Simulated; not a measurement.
`CO[SiH](Cl)C#N` + `CO[SiH2]OC` → `CO[SiH](C#N)OC` + `CO[SiH2]Cl`  (formal exchange of groups at a C–Si bond)

Calculated with an electronic-structure code (gas phase, PBE0-D4/def2-TZVP geometries, no zero-point term in ΔE). CCSD(T)/CBS is the MP2 limit (def2-TZVPP, def2-QZVPP) plus CCSD(T) − MP2 in def2-TZVPP, frozen cores. Each species was taken in one conformer, which may not be the lowest.

`CO[SiH](Cl)C#N`:

Cartesian coordinates in Å:
```
C -0.349 1.138 -1.046
O -0.563 0.818 0.319
Si -0.289 -0.608 1.018
Cl -1.415 -2.106 0.221
C 1.471 -1.096 0.713
N 2.573 -1.365 0.513
H -0.537 2.204 -1.168
H -1.034 0.577 -1.686
H 0.681 0.921 -1.342
H -0.539 -0.483 2.458
```

`CO[SiH2]OC`:

```xyz
13

C    -1.456   -1.554   -0.173
O    -1.246   -0.224   -0.589
Si   -0.602    0.932    0.374
O     0.963    0.660    0.765
C     2.015    0.690   -0.174
H    -1.919   -1.599    0.820
H    -2.125   -2.036   -0.888
H    -0.515   -2.113   -0.143
H    -0.730    2.181   -0.414
H    -1.306    0.969    1.678
H     2.960    0.745    0.370
H     1.943    1.562   -0.835
H     2.019   -0.214   -0.792
```

`CO[SiH](C#N)OC`:

Cartesian coordinates in Å:
```
C 0.990 1.388 -2.058
O 1.116 0.730 -0.814
Si -0.107 0.267 0.131
C -1.236 -0.852 -0.844
N -1.948 -1.531 -1.444
O 0.537 -0.570 1.352
C -0.192 -1.242 2.360
H 0.435 0.774 -2.775
H 1.993 1.561 -2.447
H 0.485 2.353 -1.949
H -0.953 1.394 0.584
H 0.526 -1.697 3.043
H -0.821 -2.029 1.934
H -0.823 -0.548 2.926
```

`CO[SiH2]Cl`:

Cartesian coordinates in Å:
```
C -0.844 0.013 -1.095
O -0.097 -0.780 -0.196
Si 0.716 -0.198 1.086
Cl 2.204 1.093 0.492
H -1.407 -0.655 -1.747
H -0.184 0.634 -1.708
H -1.549 0.663 -0.564
H 1.335 -1.356 1.758
H -0.174 0.586 1.975
```

| species | CCSD(T)/CBS(def2) energy (Eh) |
| --- | --- |
| `CO[SiH](Cl)C#N` | -957.32533 |
| `CO[SiH2]OC` | -520.40828 |
| `CO[SiH](C#N)OC` | -612.56270 |
| `CO[SiH2]Cl` | -865.17164 |

Question: Work out ΔE.

Answer: ΔE = (-612.56270) + (-865.17164) − (-957.32533) − (-520.40828) = -0.00073 Eh = -0.5 kcal/mol.

Largest T1 diagnostic among the species: 0.012.

In def2-TZVPP, CCSD(T) changes the Hartree–Fock value by +1.7 kcal/mol (the triples alone add +0.3 kcal/mol) and MP2 changes it by +2.0 kcal/mol.

Wall-clock times of runs on species here (9 to 14 atoms): PBE0-D4/def2-TZVPP single point (4 runs), 2.8 to 5.5 s each on 2 to 4 threads, plus one NVIDIA H100 GPU for one of the runs; MP2/def2-QZVPP single point (4 runs), 7 to 27 s each on 2 to 4 threads, plus one NVIDIA H100 GPU for one of the runs; CCSD(T)/def2-TZVPP single point (4 runs), 11 s to 3.8 min each on 2 to 4 threads, plus one NVIDIA H100 GPU for one of the runs; PBE0-D4/def2-TZVP vibrational analysis (3 runs), 2 to 3.4 min each on 2 to 4 threads. They ran on various AMD EPYC, Arm Neoverse and Intel Xeon processors (where recorded). Some hosts and some GPUs were shared with other jobs. The program was a development build.
